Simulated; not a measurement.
Reactions of C₃H₁₀OSn, SMILES `CC[O][SnH2][CH3]`.

Program: an electronic-structure code. Geometries: PBE0-D4/def2-TZVP. ΔE: electronic, gas phase. CCSD(T)/CBS adds triple-zeta CCSD(T) − MP2 to the extrapolated MP2 energy (def2 sets, frozen cores). This one scheme is used for every species, atoms too. DFT in def2-TZVPP. B3LYP here is the variant with VWN-RPA as its local correlation; programs differ in this. No spin–orbit coupling; open shells (•) take unrestricted orbitals. Spin–orbit coupling would lower the free atoms: a little for C, O; strongly for Sn. def2 core potentials past Kr. For Sn, Y outer-core shells are correlated without core-valence functions, so the limit isn't a true one: a few kJ/mol of doubt a bond, and 10 to 20 or more in all where bonds break to atoms. One conformer a species, not always the lowest.

```
                                                                      reaction  B3LYP-D4 (kJ/mol)  CCSD/CBS(def2) (kJ/mol)  CCSD(T)/CBS(def2) (kJ/mol)
`CC[O][SnH2][CH3]` + `[OH][Y]([OH])[OH]` → `C[O][Y]([OH])[OH]` + `CC[O][SnH3]`                 78                       92                          93
                                  `CC[O][SnH2][CH3]` → 3 C• + 10 H• + O• + Sn•               5277                     5241                        5308
                        `CC[O][SnH2][CH3]` → `CC[O][SnH3]` + `[CH2]` (triplet)                459                      461                         473
                         `CC[O][SnH2][CH3]` + H–F → `[CH3][SnH2][F]` + ethanol                -44                      -37                         -34
                             `CC[O][SnH2][CH3]` + H₂ → `[CH3][SnH3]` + ethanol                  4                        4                          10
        `CC[O][SnH2][CH3]` + `N#[C][AlH2]` → `[CH3][AlH][C]#N` + `CC[O][SnH3]`                -19                      -12                         -12
                 `CC[O][SnH2][CH3]` + `N=C=O` → `[CH3][SnH2][N]=C=O` + ethanol                -30                      -35                         -32
                     `CC[O][SnH2][CH3]` + `C=N` → `C=[N][SnH2][CH3]` + ethanol                 28                       30                          29
                             `CC[O][SnH2][CH3]` → `[CH3][SnH3]` + acetaldehyde                 94                      111                         112
                                 `CC[O][SnH2][CH3]` + H₂ → `CC[O][SnH3]` + CH₄                -40                      -34                         -30
```

Largest T1 diagnostic: 0.018, for `N=C=O`.

Wall-clock times of runs on species here (2 to 15 atoms): PBE0-D4/def2-TZVPP single point (18 runs), 0.05 to 16 s each on 2 to 4 threads, plus one NVIDIA H100 GPU for one of the runs; B3LYP-D4/def2-TZVPP single point (18 runs), 0.1 to 24 s each on 2 to 4 threads, plus one NVIDIA H100 GPU for one of the runs; PBE0-D4/def2-TZVP relaxation (18 runs), 0.15 to 71 s each on 2 to 4 threads, plus one NVIDIA H100 GPU for 2 of the runs; PBE0-D4/def2-TZVP vibrational analysis (16 runs), 0.15 s to 2.9 min each on 2 to 4 threads, plus one NVIDIA H100 GPU for one of the runs. They ran on various AMD EPYC and Arm Neoverse processors (where recorded). Some hosts and some GPUs were shared, so the times are rough. The program was a development build.
